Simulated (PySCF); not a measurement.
**Spin–spin coupling constants**

Geometry:
```csv
atom,x (Å),y (Å),z (Å)
O1,2.665,1.503,0.193
N2,2.289,0.363,0.037
O3,3.016,-0.596,-0.099
C4,0.861,0.127,0.011
C5,0.388,-1.166,-0.167
C6,-0.978,-1.387,-0.190
C7,-1.860,-0.330,-0.037
C8,-1.358,0.950,0.138
F9,-2.215,1.970,0.286
C10,0.000,1.205,0.166
H11,1.094,-1.974,-0.284
H12,-1.359,-2.386,-0.328
H13,-2.928,-0.483,-0.052
H14,0.384,2.204,0.303
```

Indirect spin–spin couplings were computed at B3LYP/pcJ-1 (spin–dipole term only in couplings to heteroatoms) (PySCF) on a GFN2-xTB structure, for the isolated molecule, without vibrational or relativistic corrections. Couplings are averaged over pairs made equivalent by symmetry, fast rotation or ring inversion, so a value needn't be that of the named pair in this geometry, while other rotamers aren't included; one pair stands for each set, and the list holds a selection of those of at least 1.5 Hz over up to four bonds, among pairs with at least one F or H atom (others weren't computed). One-bond C–F couplings come out tens of Hz too large with common functionals.

Isotopes: 13C, 19F, 1H, 15N.

| pair | bonds | J (Hz) |
| --- | --- | --- |
| C5, H11 | 1 | 175.9 |
| C6, H12 | 1 | 172.4 |
| C7, H13 | 1 | 170.0 |
| C8, F9 | 1 | ? |
| C10, H14 | 1 | 177.0 |
| C4, H11 | 2 | ? |
| C4, H14 | 2 | ? |
| C5, H12 | 2 | 2.2 |
| C8, H13 | 2 | -4.7 |
| F9, C10 | 2 | 22.0 |
| N2, H11 | 3 | -1.8 |
| N2, H14 | 3 | -2.0 |
| C4, H12 | 3 | 10.7 |
| C7, H11 | 3 | ? |
| C7, H14 | 3 | ? |
| C8, H12 | 3 | ? |
| F9, H13 | 3 | 8.0 |
| F9, H14 | 3 | ? |
| C10, H11 | 3 | 5.2 |
| C10, H13 | 3 | 4.4 |
| H11, H12 | 3 | 9.5 |
| H12, H13 | 3 | 9.4 |
| C5, F9 | 4 | ? |
| F9, H12 | 4 | 4.9 |
| H11, H14 | 4 | 1.9 |
| H13, H14 | 4 | 2.4 |

**Question.** Estimate the withheld couplings, with signs.

**Answer.** 
- 1J(C8,F9) = -318.2 Hz (bond length 1.341 Å)
- 2J(C4,H11) = -3.3 Hz (angle at C5 119°)
- 2J(C4,H14) = -4.6 Hz (angle at C10 121°)
- 3J(C7,H11) = 8.8 Hz (dihedral angle 180°)
- 3J(C7,H14) = 4.5 Hz (dihedral angle 180°)
- 3J(C8,H12) = 11.8 Hz (dihedral angle 180°)
- 3J(F9,H14) = 9.3 Hz (dihedral angle 0°)
- 4J(C5,F9) = 5.9 Hz

The B3LYP/pcJ-1 indirect spin-spin coupling run behind this (14 atoms in its input) needed 46 s of wall time on one thread (processor not recorded).
